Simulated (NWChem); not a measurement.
# AlH5SO3; SMILES of its parts S.[OH][Al]([OH])[OH]

```xyz
10

Al    -0.0298     0.6668     0.0450
O      1.6351     0.8315     0.4993
H      2.2216     1.3549    -0.0692
O     -0.5650     1.5524    -1.3357
H     -1.5075     1.5996    -1.5564
O     -1.1138     0.2210     1.3577
H     -1.1218     0.7429     2.1765
S      0.0292    -1.8695    -0.3923
H      1.2703    -1.7220     0.1581
H     -0.5931    -1.5719     0.8123
```
Atoms are numbered in this order, from 1.

All runs: NWChem. Coordinates come from a PBE-D3(BJ)/def2-SVP optimisation. Total energies compare along this basis series because the functional is fixed.

```json
[
 {"level": "PBE0/pcseg-1", "basis functions": "103", "energy (Ha)": "-868.9018", "highest occupied level (eV)": "-8.34", "orbital gap (eV)": "8.29", "dipole (D)": "1.07", "relative time": "4"},
 {"level": "PBE0/aug-pcseg-1", "basis functions": "168", "energy (Ha)": "-868.9303", "highest occupied level (eV)": "-8.42", "orbital gap (eV)": "7.72", "dipole (D)": "1.23", "relative time": "10"},
 {"level": "PBE0/pcseg-2", "basis functions": "228", "energy (Ha)": "-869.1239", "highest occupied level (eV)": "-8.36", "orbital gap (eV)": "8.10", "dipole (D)": "1.19", "relative time": "10"},
 {"level": "PBE0/STO-3G", "basis functions": "38", "energy (Ha)": "-858.4090", "highest occupied level (eV)": "-2.76", "orbital gap (eV)": "8.71", "dipole (D)": "1.04", "relative time": "1"},
 {"level": "PBE0/def2-SVP", "basis functions": "103", "energy (Ha)": "-868.5988", "highest occupied level (eV)": "-8.01", "orbital gap (eV)": "8.43", "dipole (D)": "1.11", "relative time": "3"}
]
```

Relative times are rough (shared machine, one core).
